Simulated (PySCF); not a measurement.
SMILES [H][Sn]([H])([CH3])[F], CH5FSn: shieldings with and without spin–orbit coupling

Cartesian coordinates in Å; atom numbers follow the order of the lines, from 1:
```xyz
8

Sn    0.5540   -0.7527    0.3144
H     0.4214   -1.0765    1.9915
H     2.1664   -0.8061   -0.2598
C    -0.5294    0.9785   -0.3140
H    -0.0941    1.8791    0.1431
H    -1.5795    0.8888   -0.0035
H    -0.4809    1.0697   -1.4076
F    -0.3196   -2.2664   -0.5478
```

Level of theory for the GIAO shieldings: PBE0/pcJ-1 (dyall-v2z on Sn), gas phase, finite nuclei, PBE0-D3(BJ)/def2-SVP geometry (PySCF integrals, density fitting).

Equivalent atoms are averaged.

Isotropic shieldings, without relativity:
| atoms | σ (ppm) |
| --- | --- |
| Sn1 | 2623 |
| F8 | 454.7 |
| C4 | 194.2 |
| H2/H3 | 26.09 |
| H5/H6/H7 | 31.04 |

(1) Give the shieldings of the two-component calculation and the changes.

(2) How much does spin–orbit coupling lower the total energy, and what happens to the HOMO–LUMO gap?

Results:

(1) 
| atoms | place against the nearest atom past Zn | scalar change | spin change | σ, full (ppm) |
| --- | --- | --- | --- | --- |
| Sn1 | itself | -44 | +851 | 3431 |
| F8 | bonded | -12.0 | +12.0 | 454.6 |
| C4 | bonded | -5.6 | -0.1 | 188.5 |
| H2/H3 | bonded | -0.51 | -2.16 | 23.41 |
| H5/H6/H7 | 2 bonds away | -0.23 | -0.13 | 30.68 |

Scalar change: spin-free X2C less non-relativistic. Spin change: spin–orbit X2C less spin-free X2C; at a heavy nucleus it also holds the spin-dependent field terms, which shield all compounds of the element alike (a few ppm at F already). Among H and C the largest spin change is at H2/H3 (bonded): deshielded by 2.16 ppm, so its chemical shift rises against a spin-free estimate.

(2) With screened-nuclear spin–orbit coupling the energy falls by 22.8 eV, nearly all of it in the cores of the heavy atoms; the gap goes from 8.55 to 8.53 eV.

Time and hardware: 3 timed runs behind this (PBE0/pcJ-1 Sn:dyall-v2z NMR shielding; inputs of 8 atoms) took 30 s to 1.7 min of wall time each, on one thread of Arm Neoverse V1. The hosts were shared, so the times are rough.
